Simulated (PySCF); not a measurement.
These 2 structures share the formula C4H11GeP. Computed with PBE0-D3(BJ)/def2-SVP geometry optimisation, gas phase in PySCF 2.14.0. One conformer each; no zero-point energy, no entropy. No frequencies were run at this level. Point groups hold within 0.08 Å.

Question: Rank from lowest to highest electronic energy at this level (kJ/mol).
A. `[PH2:1][GeH2:2][CH:3]1[CH2:4][CH2:5][CH2:6]1` with H–P1–Ge2–C3 -50° and 44°, P1–Ge2–C3–C4 -171°
B. `[CH2:1]=[CH:2][P:3]([GeH3:4])[CH2:5][CH3:6]` with C1–C2–P3–Ge4 110°, C2–P3–C5–C6 74°

Answer: A (0.0), B (7.4).

As drawn, the lower has a four-membered ring, which the higher lacks; the higher has a C=C bond outside aromatic rings, which the lower lacks. Neighbours about 10 kJ/mol apart or less ([PH2][GeH2][CH]1CCC1 and C=C[P]([GeH3])CC) can change places with a better method, another conformer or zero-point energy.

| SMILES | E (Eh) | E rel (kJ/mol) | dipole (D) | point group | A, B, C (MHz) |
| --- | --- | --- | --- | --- | --- |
| [PH2][GeH2][CH]1CCC1 | -2576.32324 | 0.0 | 1.91 | C1 | 4048, 1018, 879.0 |
| C=C[P]([GeH3])CC | -2576.32040 | 7.4 | 1.17 | C1 | 2228, 1168, 837.4 |

Q: How do the relative energies change in single points at PBE0/pcSseg-1 (no added dispersion term) on the same geometries?

A: 
```json
{"SMILES": "[PH2][GeH2][CH]1CCC1", "PBE0-D3(BJ)/def2-SVP (kJ/mol)": "0.0", "PBE0/pcSseg-1 (kJ/mol)": "2.3", "shift": "+2.3"}
{"SMILES": "C=C[P]([GeH3])CC", "PBE0-D3(BJ)/def2-SVP (kJ/mol)": "7.4", "PBE0/pcSseg-1 (kJ/mol)": "0.0", "shift": "-7.4"}
```

Each column counts from its own lowest isomer. C=C[P]([GeH3])CC becomes the lowest; the largest shift is 7.4 kJ/mol.

Q: As an exercise, what shares would exp(−E/RT) give at 500 K from these electronic energies alone (no entropy, no degeneracies)?

A: RT = 4.157 kJ/mol: [PH2][GeH2][CH]1CCC1 85.7 %, C=C[P]([GeH3])CC 14.3 %.

Wall times with 17 atoms in the input: PBE0/pcSseg-1 NMR shielding (2 runs), 28 to 40 s each; PBE0-D3(BJ)/def2-SVP geometry optimisation (2 runs), 67 s to 2.2 min each. They ran on one thread of Arm Neoverse V1 (where recorded). The times give a sense of scale, and aren't a controlled comparison. Some hosts were shared with other jobs, which can slow a run.
